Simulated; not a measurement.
Results of a calculation; reference values are marked as such.
Species: Li I. Configuration: [He] 3s1 (not the ground configuration). Code: a radial shooting solver on a logarithmic mesh with Libxc functionals. Model: Dirac Kohn-Sham, PBE, spin-unpolarised, spherical densities, point nucleus.

Unscreened Slater integrals over Kohn-Sham orbitals (eV). Large and small components are both included.

integral,value
"F0(3s1/2,3s1/2)",2.5450
"F0(3s1/2,1s1/2)",3.7625
"G0(3s1/2,1s1/2)",0.12302
"F0(1s1/2,1s1/2)",44.548

The calculation behind this took 0.04 s of wall time on one thread of Intel Xeon Platinum 8488C. The host was shared with other jobs, which can slow a run.
